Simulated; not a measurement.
Values are calculated unless marked as measured or tabulated.
Task: All-electron atom: No+ in [Rn] 5f14 7s1 (the NIST ground configuration). Level of theory: Dirac Kohn-Sham, BLYP, spin-unpolarised, spherical densities, point nucleus (a radial shooting solver on a logarithmic mesh with Libxc functionals).

Spin-orbit splittings of the eigenvalues, e(l+1/2) - e(l-1/2), with zeta = 2 splitting/(2l+1) and mean radii in bohr:

| shell | occ. | splitting (eV) | zeta (eV) | <r> j=l-1/2 | <r> j=l+1/2 |
|---|---|---|---|---|---|
| 2p | 6 | 6501 | 4334 | 0.03802 | 0.04974 |
| 3p | 6 | 1538 | 1026 | 0.1168 | 0.1377 |
| 3d | 10 | 290.0 | 116.0 | 0.1180 | 0.1240 |
| 4p | 6 | 421.4 | 280.9 | 0.2665 | 0.3061 |
| 4d | 10 | 73.68 | 29.47 | 0.2992 | 0.3103 |
| 4f | 14 | 20.71 | 5.917 | 0.2921 | 0.2974 |
| 5p | 6 | 111.1 | 74.06 | 0.5609 | 0.6438 |
| 5d | 10 | 16.24 | 6.496 | 0.7007 | 0.7289 |
| 5f | 14 | 2.333 | 0.6665 | 1.037 | 1.083 |
| 6p | 6 | ? | ? | 1.348 | 1.651 |

Estimate the 6p splitting.

Result: 16.53 eV (zeta = 11.02 eV).

Timing: the run behind this needed 0.29 s (wall time) on one thread (processor not recorded).
